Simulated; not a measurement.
Program: an electronic-structure code. Geometries: PBE0-D4/def2-TZVP. ΔE: electronic, gas phase. CBS: MP2 limit from def2 TZ/QZ plus the TZ coupled-cluster correction, frozen cores. Functionals use def2-TZVPP. B3LYP here is the variant with VWN-RPA as its local correlation; programs differ in this. HSE06 is defined as in plane-wave codes. def2 core potentials past Kr. For Sb outer-core shells are correlated without core-valence functions, which leaves a few kJ/mol of doubt a bond. One conformer a species, not always the lowest.

`[OH][SbH][OH]` + `C[Si](C)(F)F` → `[OH][SbH2]` + `C[Si](F)(F)CO`  (redistribution)

`[OH][SbH][OH]`:

Cartesian coordinates in Å:
```
O -0.339 -1.413 0.524
Sb -0.555 0.141 -0.654
O 0.849 1.286 0.098
H 0.120 -2.131 0.081
H -1.706 0.816 0.411
H 1.630 1.300 -0.460
```

`C[Si](C)(F)F`:

```xyz
11

C    -0.138    0.901    1.311
Si   -0.622   -0.116   -0.150
C     0.771   -0.784   -1.158
F    -1.521   -1.335    0.351
F    -1.563    0.761   -1.095
H     0.441    1.775    1.003
H     0.469    0.318    2.007
H    -1.025    1.252    1.844
H     1.384    0.026   -1.560
H     0.390   -1.370   -1.998
H     1.413   -1.430   -0.555
```

`[OH][SbH2]`:

Z-matrix (Å, degrees):
```
Sb
O 1 1.974
H 1 1.713 2 94.3
H 1 1.713 2 94.3 3 90.9
H 2 0.960 1 109.6 3 134.5
```

`C[Si](F)(F)CO`:

Cartesian coordinates in Å:
```
C 0.229 -0.534 1.645
Si 0.754 -0.055 -0.052
F 1.364 1.424 -0.010
F 1.923 -1.014 -0.555
C -0.608 0.000 -1.330
O -1.546 1.021 -0.994
H 1.046 -0.402 2.358
H -0.086 -1.580 1.673
H -0.613 0.085 1.965
H -1.165 -0.941 -1.340
H -0.206 0.129 -2.344
H -1.090 1.867 -1.017
```

Question: Is it downhill or uphill in electronic energy at CCSD(T)/CBS, and by how much? (Estimate.)

Answer: Computed: Uphill: ΔE = +37.1 kcal/mol.

Question: What do these levels give: BLYP-D4, B97M-V, B3LYP-D4, HSE06-D4, CAM-B3LYP-D4, PBE, revPBE, r2SCAN, HF/def2-SVP, MP2/def2-SVP, SCS-MP2/def2-QZVPP, HF/CBS(def2)? (An estimate is asked.)

Answer: the program gave: BLYP-D4 35.2, B97M-V 36.6, B3LYP-D4 34.6, HSE06-D4 33.6, CAM-B3LYP-D4 34.4, PBE 34.5, revPBE 34.7, r2SCAN 36.2, HF/def2-SVP 25.9, MP2/def2-SVP 30.8, SCS-MP2/def2-QZVPP 37.9, HF/CBS(def2) 34.0 kcal/mol.

Largest T1 diagnostic among the species: 0.015.

At CCSD(T), def2-SVP lies −9.4 kcal/mol from the extrapolated value and def2-TZVPP −2.6 kcal/mol. From BLYP to BHLYP (50 % exact exchange), in def2-TZVPP and without D4, ΔE moves by −1.3 kcal/mol. Leaving LDA and LC-ωPBE aside and taking each functional with its dispersion term where it has one, the values spread over 3.0 kcal/mol, from HSE06-D4 to B97M-V. LDA lies −1.7 kcal/mol from PBE without D4.

Wall-clock times of runs on species here (5 to 12 atoms): BLYP-D4/def2-TZVPP single point (4 runs), 1 to 1.6 s each; PBE0-D4/def2-TZVPP single point (4 runs), 1.1 to 6.5 s each; B3LYP-D4/def2-TZVPP single point (4 runs), 1.4 to 9.5 s each; B97M-V/def2-TZVPP single point (4 runs), 4.3 to 8 s each; PBE0-D4/def2-TZVP relaxation (4 runs), 8.5 to 66 s each; CCSD(T)/def2-TZVPP single point (4 runs), 12 s to 11 min each. They ran on 2 to 4 threads of various Arm Neoverse processors (where recorded). Some hosts were shared with other jobs. The program was a development build.
